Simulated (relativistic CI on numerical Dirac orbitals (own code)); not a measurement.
Computed by Dirac-Coulomb-Breit CI, orbitals from a KLI potential per configuration, QED by a radiative potential, unscaled Slater integrals (own radial code, finite nucleus).

Configurations in the expansion (outside the closed core [Ar] 3d10 4s2): 4p⁶4d¹⁰4f¹⁴, 4p⁶4d¹⁰4f¹³5s, 4p⁶4d¹⁰4f¹²5s², 4p⁶4d¹⁰4f¹³5p, 4p⁶4d¹⁰4f¹²5s5p, 4p⁶4d¹⁰4f¹³5d, 4p⁶4d¹⁰4f¹²5p², 4p⁶4d¹⁰4f¹²5s5d, 4p⁶4d⁹4f¹⁴5s, 4p⁶4d⁹4f¹³5s², 4p⁶4d¹⁰4f¹²5p5d, 4p⁶4d¹⁰4f¹³5f, 4p⁶4d⁹4f¹³5s5p, 4p⁶4d⁹4f¹⁴5p, 4p⁶4d¹⁰4f¹³6s, 4p⁶4d¹⁰4f¹²5d², 4p⁶4d¹⁰4f¹³5g, 4p⁶4d⁹4f¹³5p², 4p⁶4d¹⁰4f¹³6p, 4p⁶4d⁹4f¹³5s5d, 4p⁶4d⁸4f¹⁴5s², 4p⁶4d⁹4f¹⁴5d, 4p⁵4d¹⁰4f¹³5s², 4p⁶4d¹⁰4f¹³6d, 4p⁶4d⁹4f¹³5p5d, 4p⁵4d¹⁰4f¹⁴5s, 4p⁶4d⁸4f¹⁴5s5p, 4p⁶4d¹⁰4f¹³6f, 4p⁵4d¹⁰4f¹³5s5p, 4p⁶4d¹⁰4f¹³7s, 4p⁶4d⁹4f¹⁴5f, 4p⁶4d⁹4f¹³5d², 4p⁶4d¹⁰4f¹³7p, 4p⁶4d⁸4f¹⁴5p², 4p⁶4d⁸4f¹⁴5s5d, 4p⁵4d¹⁰4f¹³5p². Levels of other configurations are missing.

At this charge energies of transitions that change n are usually good to better than 1 %, and those within a shell (Δn = 0) to a few per cent.

Outline of the computed level scheme of Es XL. Lowest level of each configuration: 4p⁶4d¹⁰4f¹⁴ ¹S0 at 0.000 eV; 4p⁶4d¹⁰4f¹³5s ³F°4 at 246.742 eV; 4p⁶4d¹⁰4f¹³5p ³D3 at 330.808 eV; 4p⁶4d¹⁰4f¹²5s² ³H6 at 503.560 eV; 4p⁶4d¹⁰4f¹²5s5p ⁵G°6 at 577.964 eV; 4p⁶4d¹⁰4f¹³5d ³P°2 at 581.518 eV.

Some strong electric-dipole decays among the lowest 45 levels: 4p⁶4d¹⁰4f¹³5d ³H°5 → 4p⁶4d¹⁰4f¹³5p ³G4 (1.6e+12 s⁻¹); 4p⁶4d¹⁰4f¹³5d ³P°2 → 4p⁶4d¹⁰4f¹³5p ³D3 (1.5e+12 s⁻¹); 4p⁶4d¹⁰4f¹³5d ³F°3 → 4p⁶4d¹⁰4f¹³5p ³D3 (1.3e+12 s⁻¹); 4p⁶4d¹⁰4f¹³5d ³G°4 → 4p⁶4d¹⁰4f¹³5p ³G4 (9.9e+11 s⁻¹); 4p⁶4d¹⁰4f¹³5p ³G5 → 4p⁶4d¹⁰4f¹³5s ³F°4 (8.8e+11 s⁻¹); 4p⁶4d¹⁰4f¹³5p ³G4 → 4p⁶4d¹⁰4f¹³5s ³F°3 (8.8e+11 s⁻¹); 4p⁶4d¹⁰4f¹³5p ³D1 → 4p⁶4d¹⁰4f¹³5s ³F°2 (8.3e+11 s⁻¹); 4p⁶4d¹⁰4f¹³5p ¹D2 → 4p⁶4d¹⁰4f¹³5s ¹F°3 (8.3e+11 s⁻¹).

LS names give the leading component of a level, which can be under half, so a name can repeat, a term be missing and a line seem to break the LS rules.

Timing: the run behind this took 5.1 s on one thread (processor not recorded).
